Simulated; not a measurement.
Reaction: C3H5N (SMILES [C-]#[N+]CC) → C3H5N (propa-1,2-dien-1-amine, SMILES NC=C=C)
Each species at its own B3LYP-D3(BJ)/def2-TZVP minimum, one conformer.

Wanted: isomerisation energy (0 K, harmonic B3LYP-D3(BJ) zero-point energies), in kJ/mol. Open shells are spin-unrestricted; no spin-orbit coupling. CBS(X,Y): correlation extrapolated as X^-3, Hartree-Fock from the larger set. A bracket is a step between two methods taken in the basis named. Functionals run without relativity, which enters their misses. Double hybrids freeze cores in their MP2 part. 'core' is core correlation in cc-pwCVTZ, 'X2C' scalar relativity in cc-pVTZ-DK, both at CCSD(T).

CCSD(T)/CBS(cc-pVTZ,cc-pVQZ) + [CCSDT(Q) - CCSD(T)]/cc-pVDZ + core + X2C gives 64.9 kJ/mol.

**Question.** How far off this value is PBE/def2-TZVPD, in which direction, and which of these levels come nearer: r2SCAN/def2-TZVPD, B3LYP/def2-TZVPD, PBE0/def2-TZVPD, wB97M-V/def2-TZVPD, B2PLYP/def2-TZVPD, CCSD(T)/CBS(cc-pVTZ,cc-pVQZ) + core + X2C?

**Answer.** PBE gives 31.5 kJ/mol, 33.4 kJ/mol below it. Differences of the others: r2SCAN/def2-TZVPD -21.3; B3LYP/def2-TZVPD -15.9; PBE0/def2-TZVPD -19.6; wB97M-V/def2-TZVPD 1.4; B2PLYP/def2-TZVPD -2.7; CCSD(T)/CBS(cc-pVTZ,cc-pVQZ) + core + X2C 0.7 kJ/mol. Nearer than PBE: r2SCAN/def2-TZVPD, B3LYP/def2-TZVPD, PBE0/def2-TZVPD, wB97M-V/def2-TZVPD, B2PLYP/def2-TZVPD, CCSD(T)/CBS(cc-pVTZ,cc-pVQZ) + core + X2C.
